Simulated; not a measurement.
Results at the PBE0-D4/def2-TZVP geometry: LUMO energy (B3LYP/def2-TZVPP) -0.37 eV; size of the dipole moment (B3LYP/def2-TZVPP) 1.80 D; LUMO energy (PBE0/def2-TZVPP) -0.12 eV.

Each molecule was computed in one conformer, which needn't be the lowest.

**Question.** Which molecule gave them?
A. `CC(=O)N(C)C`
B. `C=CCC#N`
C. `CS(=O)(=O)Cc1ccccc1`
D. `C=CCOC(C)=O`

**Answer.** D. The others give `C=CCC#N`: -0.45, 3.89, -0.21; `CC(=O)N(C)C`: 0.57, 3.82, 0.86; `CS(=O)(=O)Cc1ccccc1`: -0.98, 4.57, -0.79.

B3LYP here is the variant with VWN-RPA as its local correlation; programs differ in this.

Wall time of a run on species here: PBE0-D4/def2-TZVP vibrational analysis, 5.4 min. It ran on one NVIDIA H100 GPU, with 2 threads of AMD EPYC 7R13. Shared host and GPU; development build.
